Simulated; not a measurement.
Total energies of BeMe(C6F5) (C₇H₃BeF₅) from the program at PBE0-D4/def2-TZVP, gas phase (1 Eh = 27.2114 eV = 2625.5 kJ/mol). The reference geometry is relaxed at r2SCAN-D4/def2-SVP.

```csv
state,geometry,energy (Eh)
charge 0 singlet,reference,-782.00326
charge 1 doublet,reference,-781.65779
charge -1 doublet,reference,-782.00473
free Be atom (singlet),–,-14.63549
free C atom (triplet),–,-37.80537
free H atom (doublet),–,-0.50104
free F atom (doublet),–,-99.67617
```

(1) Work out the vertical ionisation energy to the doublet.

(2) Work out the vertical electron affinity, to the doublet.

(3) Give the fundamental gap IE − EA, the Mulliken electronegativity (IE + EA)/2 and the hardness (IE − EA)/2.

(4) What is the binding energy per atom against free atoms?

(1) E(charge 1 doublet) − E(charge 0 singlet) = -781.65779 − (-782.00326) = 0.34547 Eh = 9.40 eV. For comparison, −ε of the highest occupied level is 7.49 eV at this level, 1.91 eV less.

(2) E(charge 0 singlet) − E(charge -1 doublet) = -782.00326 − (-782.00473) = 0.00147 Eh = 0.04 eV; so near zero that its sign isn't settled. The basis lacks diffuse functions, which makes affinities too small.

(3) From the values in Eh: IE − EA = 0.34547 − 0.00147 = 0.34400 Eh = 9.36 eV; (IE + EA)/2 = 4.72 eV; (IE − EA)/2 = 4.68 eV. The HOMO–LUMO gap of the same run is 5.89 eV, 3.47 eV smaller than the fundamental gap.

(4) Atoms: 1 × (-14.63549) + 7 × (-37.80537) + 3 × (-0.50104) + 5 × (-99.67617) = -779.15705 Eh. Binding: -779.15705 − (-782.00326) = 2.84621 Eh = 77.45 eV, or 4.84 eV for each of 16 atoms (no zero-point energy, no counterpoise term).

At PBE0-D4/def2-TZVP the highest occupied level of the charge -1 doublet lies above zero (up to 1.57 eV). Energy differences put its binding near zero (0.04 eV; vertical, to the charge 0 singlet, at PBE0-D4/def2-TZVP), which leaves it undecided.

Timing: 3 timed runs behind this (PBE0-D4/def2-TZVP single point; inputs of 16 atoms) needed 39 s to 2.1 min of wall time each, on 6 threads of AMD EPYC. Launch command: `dft run in.yaml --threads 6 --pin off --events-out ev --progress --plain --max-ram 7833MiB`. The hosts were shared, so the times are rough. The program was a development build.
